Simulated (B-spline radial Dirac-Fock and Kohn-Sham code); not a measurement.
# Magnetic form factor of the 4f shell of Lr⁵¹⁺

System: the Lr⁵¹⁺ ion, configuration [Kr] 4d10 4f6.

Calculated with a radial B-spline solver, using Dirac-Fock orbitals of the configuration average with a finite nucleus. ⟨j_K⟩ is the integral of the 4f radial density with the spherical Bessel function j_K(4πsr), s = sin θ/λ.

```
s (Å⁻¹)    ⟨j0⟩    ⟨j2⟩    ⟨j4⟩    ⟨j6⟩
      0  1.0000  0.0000  0.0000  0.0000
   0.05  0.9986  0.0006  0.0000  0.0000
    0.1  0.9944  0.0022  0.0000  0.0000
   0.15  0.9874  0.0050  0.0000  0.0000
    0.2  0.9777  0.0089  0.0000  0.0000
   0.25  0.9654  0.0137  0.0001  0.0000
    0.3  0.9505  0.0196  0.0001  0.0000
   0.35  0.9332  0.0263  0.0003  0.0000
    0.4  0.9137  0.0339  0.0005  0.0000
   0.45  0.8919  0.0422  0.0007  0.0000
    0.5  0.8682  0.0512  0.0011  0.0000
    0.6  0.8156  0.0708  0.0022  0.0000
    0.7  0.7572  0.0917  0.0039  0.0001
    0.8  0.6946  0.1133  0.0063  0.0002
    0.9  0.6294  0.1348  0.0095  0.0004
      1  0.5632  0.1552  0.0135  0.0007
    1.1  0.4972  0.1741  0.0185  0.0012
    1.2  0.4328  0.1908  0.0243  0.0019
    1.4  0.3129  0.2163  0.0380  0.0040
    1.6  0.2096  0.2299  0.0538  0.0074
```

Radial moments of the shell: ⟨r²⟩ = 0.07638, ⟨r⁴⟩ = 0.009221, ⟨r⁶⟩ = 0.001620 in powers of bohr.
